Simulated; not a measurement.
Reactions of CH8BNOSi (`N[SiH2]CBO`).

Calculated with an electronic-structure code (gas phase, PBE0-D4/def2-TZVP geometries, no zero-point term in ΔE). CBS: MP2 limit from def2 TZ/QZ plus the TZ coupled-cluster correction, frozen cores. This one scheme is used for every species. Functionals use def2-TZVPP. B3LYP here is the variant with VWN-RPA as its local correlation; programs differ in this. def2 core potentials past Kr. For Ge, Te outer-core shells are correlated without core-valence functions, which leaves a few kJ/mol of doubt a bond. Scalar relativity is left out up to krypton. One conformer a species, not always the lowest.

| reaction | CCSD(T)/CBS(def2) (kJ/mol) |
| --- | --- |
| `N[SiH2]CBO` + HCl → `N[SiH2]CCl` + `BO` | 89 |
| `N[SiH2]CBO` + `SC[NH][GeH3]` → `OBNCS` + `N[SiH2][CH2][GeH3]` | -87 |
| `N[SiH2]CBO` + H₂ → `C[SiH2]N` + `BO` | -1 |
| `N[SiH2]CBO` → `BN[SiH2]CO` | ? |
| `N[SiH2]CBO` + `[OH][AlH2]` → `O[BH][AlH2]` + `N[SiH2]CO` | 314 |
| `N[SiH2]CBO` + `FBF` → `N[SiH2]B(F)F` + `CBO` | 41 |
| `N[SiH2]CBO` + `[NH2][GeH2][NH2]` → `N[SiH2][NH][GeH2][NH2]` + `CBO` | ? |
| `N[SiH2]CBO` → `BN[SiH2]OC` | 18 |
| `N[SiH2]CBO` + H₂S → `N[SiH2]CBS` + H₂O | 36 |
| `N[SiH2]CBO` + `[SiH3][TeH]` → `OB[SiH3]` + `N[SiH2]C[TeH]` | ? |

Q: Fill in the missing values. (An estimate is asked.)

A: The calculation gave: `N[SiH2]CBO` → `BN[SiH2]CO`: +138.0 kJ/mol; `N[SiH2]CBO` + `[NH2][GeH2][NH2]` → `N[SiH2][NH][GeH2][NH2]` + `CBO`: -68.7 kJ/mol; `N[SiH2]CBO` + `[SiH3][TeH]` → `OB[SiH3]` + `N[SiH2]C[TeH]`: +125.5 kJ/mol.

Largest T1 diagnostic: 0.014, for `OB[SiH3]`.

Wall-clock times of runs on species here (2 to 14 atoms): PBE0-D4/def2-TZVPP single point (25 runs), 0.05 to 4.4 s each on 2 to 4 threads, plus one NVIDIA H100 GPU for one of the runs; PBE0-D4/def2-TZVP vibrational analysis (18 runs), 0.15 s to 3.1 min each on 2 to 4 threads. They ran on various AMD EPYC, Arm Neoverse and Intel Xeon processors (where recorded). Some hosts and some GPUs were shared, and the program was a development build.
